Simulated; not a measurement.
Reactions of `[O]=[Ta]([OH])([OH])[F]`.

Program: an electronic-structure code. Geometries: PBE0-D4/def2-TZVP. ΔE: electronic, gas phase. CBS: MP2 limit from def2 TZ/QZ plus the TZ coupled-cluster correction, frozen cores. This one scheme is used for every species. DFT in def2-TZVPP. def2 core potentials past Kr. For Nb, Se, Ta outer-core shells are correlated without core-valence functions, which leaves a few kJ/mol of doubt a bond. Scalar relativity is left out up to krypton. One conformer a species, not always the lowest.

| reaction | PBE-D4 (kJ/mol) | CCSD(T)/CBS(def2) (kJ/mol) |
| --- | --- | --- |
| `[O]=[Ta]([OH])([OH])[F]` + H–F → `[O]=[Ta]([OH])([F])[F]` + H₂O | -33 | -27 |
| `[O]=[Ta]([OH])([OH])[F]` + HCl → `[O]=[Ta]([OH])([OH])[Cl]` + H–F | 38 | 30 |
| `[O]=[Ta]([OH])([OH])[F]` + NH₃ → `[NH2][Ta](=[O])([OH])[OH]` + H–F | 99 | 88 |
| `[O]=[Ta]([OH])([OH])[F]` + NH₃ → `[NH2][Ta](=[O])([OH])[F]` + H₂O | 46 | 42 |
| `[O]=[Ta]([OH])([OH])[F]` + CH₄ → `[CH3][Ta](=[O])([OH])[OH]` + H–F | 186 | 176 |
| `[O]=[Ta]([OH])([OH])[F]` + H₂O → `[O]=[Ta]([OH])([OH])[OH]` + H–F | 79 | 72 |
| `[O]=[Ta]([OH])([OH])[F]` + `N[SiH2][SiH2][SeH]` → `[NH2][Ta](=[O])([OH])[F]` + `O[SiH2][SiH2][SeH]` | 6 | 4 |
| `[O]=[Ta]([OH])([OH])[F]` + HCl → `[O]=[Ta]([OH])([F])[Cl]` + H₂O | -6 | -8 |
| `[O]=[Ta]([OH])([OH])[F]` + `[CH3][Nb](=[O])([OH])[OH]` → `[O]=[Ta]([OH])([OH])[OH]` + `[CH3][Nb](=[O])([OH])[F]` | 40 | 40 |

Largest T1 diagnostic: 0.022, for `[CH3][Nb](=[O])([OH])[OH]`.

Wall-clock times of runs on species here (2 to 11 atoms): PBE-D4/def2-TZVPP single point (17 runs), 0.2 to 9.6 s each on 2 to 4 threads; CCSD(T)/def2-TZVPP single point (17 runs), 0.25 s to 6.1 min each on 2 to 4 threads, plus one NVIDIA H100 GPU for one of the runs. They ran on various AMD EPYC, Arm Neoverse and Intel Xeon processors (where recorded). Some hosts and some GPUs were shared, and the program was a development build.
